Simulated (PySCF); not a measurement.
**Steps of a relaxation of [Sm(C6H6)]2+**

[Sm(C6H6)]2+ (singlet in the valence; each metal's 4f electrons, 6 of them, lie in its core potential, out of spins and levels). PySCF 2.14.0, RKS PBE0, Sm lcecp-0-SVP with ECP52, C def2-SVP, H def2-SVP; non-relativistic Hamiltonian with scalar-relativistic core potentials where named; density fitting; no spin-orbit coupling. Origin of the start: template. Columns: position (Å) and force (eV/Å). Energies are counted from the last step; some of the 8 steps are shown. Forces carry noise of the integration grid, about 0.01 to 0.03 eV/Å.

Run from Python with OMP_NUM_THREADS=4. Where DIIS fails, smearing, a level shift and second-order steps follow.
It took 86 s on 4 threads of Intel(R) Xeon(R) Processor @ 2.70GHz, on a shared host, from the converged density of the start.

```xyz
13
step 0  E = 0.228 eV
Sm    0.0000    0.0000   -0.8135     0.00    0.00   -2.08
C     1.4100    0.0000    1.5795    -0.26    0.00    0.37
C     0.7050    1.2211    1.5795    -0.13   -0.23    0.37
C    -0.7050    1.2211    1.5795     0.13   -0.23    0.37
C    -1.4100    0.0000    1.5795     0.26    0.00    0.37
C    -0.7050   -1.2211    1.5795     0.13    0.23    0.37
C     0.7050   -1.2211    1.5795    -0.13    0.23    0.37
H     2.5000    0.0000    1.6295     0.17    0.00   -0.02
H     1.2500    2.1651    1.6295     0.08    0.15   -0.02
H    -1.2500    2.1651    1.6295    -0.08    0.15   -0.02
H    -2.5000    0.0000    1.6295    -0.17    0.00   -0.02
H    -1.2500   -2.1651    1.6295    -0.08   -0.15   -0.02
H     1.2500   -2.1651    1.6295     0.08   -0.15   -0.02
```

```xyz
13
step 2  E = 0.043 eV
Sm    0.0000    0.0000   -0.9290     0.00    0.00   -0.66
C     1.4021    0.0000    1.6076     0.34    0.00    0.05
C     0.7011    1.2143    1.6076     0.17    0.30    0.05
C    -0.7011    1.2143    1.6076    -0.17    0.30    0.05
C    -1.4021    0.0000    1.6076    -0.34    0.00    0.05
C    -0.7011   -1.2143    1.6076    -0.17   -0.30    0.05
C     0.7011   -1.2143    1.6076     0.17   -0.30    0.05
H     2.5007    0.0000    1.6208    -0.11    0.00    0.06
H     1.2503    2.1656    1.6208    -0.05   -0.09    0.06
H    -1.2503    2.1656    1.6208     0.05   -0.09    0.06
H    -2.5007    0.0000    1.6208     0.11    0.00    0.06
H    -1.2503   -2.1656    1.6208     0.05    0.09    0.06
H     1.2503   -2.1656    1.6208    -0.05    0.09    0.06
```

```xyz
13
step 5  E = 0.000 eV
Sm    0.0000    0.0000   -1.0374     0.00    0.00    0.02
C     1.4065    0.0000    1.6021    -0.01    0.00   -0.01
C     0.7033    1.2181    1.6021    -0.01   -0.01   -0.01
C    -0.7033    1.2181    1.6021     0.01   -0.01   -0.01
C    -1.4065    0.0000    1.6021     0.01    0.00   -0.01
C    -0.7033   -1.2181    1.6021     0.01    0.01   -0.01
C     0.7033   -1.2181    1.6021    -0.01    0.01   -0.01
H     2.5007    0.0000    1.6443     0.01    0.00    0.01
H     1.2504    2.1657    1.6443     0.01    0.01    0.01
H    -1.2504    2.1657    1.6443    -0.01    0.01    0.01
H    -2.5007    0.0000    1.6443    -0.01    0.00    0.01
H    -1.2504   -2.1657    1.6443    -0.01   -0.01    0.01
H     1.2504   -2.1657    1.6443     0.01   -0.01    0.01
```

Where does the relaxation end?

It converges at step 7 in C6v:
```xyz
13
step 7  E = 0
Sm    0.0000    0.0000   -1.0375
C     1.4065    0.0000    1.5994
C     0.7032    1.2180    1.5994
C    -0.7032    1.2181    1.5994
C    -1.4065    0.0000    1.5994
C    -0.7032   -1.2180    1.5994
C     0.7032   -1.2181    1.5994
H     2.5008    0.0000    1.6470
H     1.2504    2.1657    1.6470
H    -1.2504    2.1657    1.6470
H    -2.5008    0.0000    1.6470
H    -1.2504   -2.1657    1.6470
H     1.2504   -2.1657    1.6470
```

How did the contacts change?


| contact | start (Å) | end (Å) |
| --- | --- | --- |
| Sm1–C2 (C6H6) | 2.778 | 2.989 |
| Sm1–C3 (C6H6) | 2.778 | 2.989 |


An lcecp potential fixes the number of 4f electrons, so in runs with it no electron can move into or out of that shell.
